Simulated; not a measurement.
Start from `FC(F)(F)[O][SnH3]` and change one atom or group to get `CNC(F)(F)F`.

PBE0-D4/def2-TZVP geometries, multiplicity 1.

Elements past krypton have def2 core potentials.

| property | `FC(F)(F)[O][SnH3]` |
| --- | --- |
| HOMO energy (PBE/def2-TZVPP) / eV | -7.72 |
| zero-point energy (PBE0-D4/def2-TZVP) / kJ/mol | 102.7 |
| size of the dipole moment (ωB97M-V/def2-TZVPP) / D | 4.05 |
| HOMO energy (PBE0/def2-TZVPP) / eV | -9.37 |
| ideal-gas entropy at 298 K and 1 bar (rigid rotor, harmonic PBE0-D4/def2-TZVP) / J/(mol·K) | 377 |
| size of the dipole moment (B3LYP/def2-TZVPP) / D | 4.02 |

Q: Give the same properties after the change, and the shifts. (An estimate is asked.)

A: The calculation gave: 
```json
{"property": "HOMO energy (PBE/def2-TZVPP) / eV", "`CNC(F)(F)F`": "-6.44", "shift": "1.28"}
{"property": "zero-point energy (PBE0-D4/def2-TZVP) / kJ/mol", "`CNC(F)(F)F`": "184.1", "shift": "81.4"}
{"property": "size of the dipole moment (ωB97M-V/def2-TZVPP) / D", "`CNC(F)(F)F`": "2.64", "shift": "-1.41"}
{"property": "HOMO energy (PBE0/def2-TZVPP) / eV", "`CNC(F)(F)F`": "-8.02", "shift": "1.35"}
{"property": "ideal-gas entropy at 298 K and 1 bar (rigid rotor, harmonic PBE0-D4/def2-TZVP) / J/(mol·K)", "`CNC(F)(F)F`": "324", "shift": "-53"}
{"property": "size of the dipole moment (B3LYP/def2-TZVPP) / D", "`CNC(F)(F)F`": "2.65", "shift": "-1.37"}
```

With PBE0 the HOMO rises by 1.35 eV and the LUMO rises by 2.11 eV, so the gap widens by about 0.76 eV. PBE moves the HOMO by 1.28 eV and ωB97M-V by 1.26 eV. The zero-point energy changes by 81.4 kJ/mol with +3 modes. Dipoles are sizes alone; their direction can turn. Modes under 60 cm⁻¹, often nearly free rotors, make the harmonic entropy too high.

B3LYP here is the variant with VWN-RPA as its local correlation; programs differ in this.

Positive LUMOs are unbound, so they and the gaps depend on the basis.

Wall-clock times of runs on species here (9 to 10 atoms): PBE0-D4/def2-TZVPP single point (2 runs), 3.5 to 4.1 s each; B97M-V/def2-TZVPP single point (2 runs), 7 to 8 s each; wB97M-V/def2-TZVPP single point (2 runs), 11 to 14 s each; PBE0-D4/def2-TZVP relaxation (2 runs), 40 to 47 s each; PBE0-D4/def2-TZVP vibrational analysis (2 runs), 2.8 to 2.9 min each. They ran on 4 threads of Arm Neoverse V1 or Intel Xeon Platinum 8259CL. The hosts were shared with other jobs. The program was a development build.
